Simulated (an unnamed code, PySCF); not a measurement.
Al(H)(Me)2(OH2) (C2H9AlO), SMILES O.[CH3][AlH][CH3] (of its parts, which are bonded in the computed structure), neutral, multiplicity 1. Atoms are numbered in the order given.

```xyz
13

Al     0.3880    -0.2583    -0.2467
H      1.7877    -0.0742    -1.0261
C      0.4585    -0.3820     1.7291
H      1.2025     0.2918     2.1923
H      0.7386    -1.4040     2.0424
H     -0.5192    -0.1787     2.2044
C     -1.0839    -1.1600    -1.1929
H     -2.0537    -1.0214    -0.6829
H     -0.9077    -2.2497    -1.2468
H     -1.2032    -0.8097    -2.2331
O     -0.1240     1.7330    -0.3376
H     -0.1337     2.1352     0.5430
H      0.5021     2.2433    -0.8709
```

The structure is a stationary point at ωB97X-D3(BJ)/def2-SVP. The structure was generated by enumeration; whether it is a known compound was not checked.

Two levels are set side by side: PBE-D3(BJ)/def2-SVP (unnamed code) and ωB97X-D3(BJ)/def2-SVP (PySCF). Each level has its own optimised geometry; the coordinates shown are those of the second. Frequencies come from the Hessian of PySCF at each geometry. Differences are taken from unrounded values.

```
quantity                            ωB97X-D3(BJ)  PBE-D3(BJ)  PBE-D3(BJ) minus ωB97X-D3(BJ)
----------------------------------  ------------  ----------  -----------------------------
mean bond length (Å)                       1.349       1.358                          0.010
bond Al1–C3 (Å)                            1.981       1.991                          0.010
bond Al1–C7 (Å)                            1.968       1.976                          0.008
bond Al1–O11 (Å)                           2.058       2.080                          0.021
bond Al1–H2 (Å)                            1.613       1.626                          0.014
bond C3–H4 (Å)                             1.105       1.112                          0.007
bond C3–H5 (Å)                             1.105       1.113                          0.007
bond C3–H6 (Å)                             1.106       1.113                          0.007
bond C7–H8 (Å)                             1.104       1.111                          0.007
bond C7–H9 (Å)                             1.105       1.112                          0.007
bond C7–H10 (Å)                            1.104       1.111                          0.007
bond O11–H12 (Å)                           0.968       0.978                          0.010
bond O11–H13 (Å)                           0.968       0.978                          0.010
highest harmonic wavenumber (cm⁻¹)          3919        3755                           -165
mean harmonic wavenumber (cm⁻¹)             1374        1324                            -50
zero-point energy (kcal/mol)               64.81       62.46                          -2.35
```

GGA bonds tend to be longer and softer than those of functionals with exact exchange. Differences between two approximate levels are no errors against the true value.
